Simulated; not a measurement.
Mulliken charges of CH$_{4}$O$_{2}$SSi (`OC(=S)O[SiH3]`) from ωB97M-V/def2-TZVPP (PBE0-D4/def2-TZVP geometry).

```
atom   x (Å)   y (Å)   z (Å)  charge (e)
  O1  -1.891   1.285   0.297      -0.206
  C2  -0.728   0.674   0.440       0.312
  S3   0.249   0.815   1.754      -0.303
  O4  -0.468  -0.057  -0.614      -0.292
 Si5   0.975  -0.954  -0.691       0.279
  H6  -2.035   1.808   1.096       0.214
  H7   2.142  -0.050  -0.666       0.005
  H8   0.836  -1.598  -2.017      -0.015
  H9   1.007  -1.967   0.384       0.005
```

Question: By hand: the dipole of these point charges (1 e Å = 4.8032 D).

Answer: Σ q r = (0.063, -0.150, -0.205) e Å, of length 0.262 e Å = 1.26 D.

Question: How does the dipole of the full density compare? (Estimate.)

Answer: Computed: (-0.074, -0.009, -0.097) e Å, 0.59 D; the point charges give 2.14 times that, at 59° from its direction.

Point charges leave out the atoms' own dipoles, such as those of lone pairs, and Mulliken's split depends on the basis, so the two needn't agree.

Wall times of runs on this molecule (9 atoms): PBE0-D4/def2-TZVPP single point, 3.2 s; wB97M-V/def2-TZVPP single point, 12 s; PBE0-D4/def2-TZVP relaxation, 32 s. They ran on 4 threads of Arm Neoverse V1. The hosts were shared, and the program was a development build.
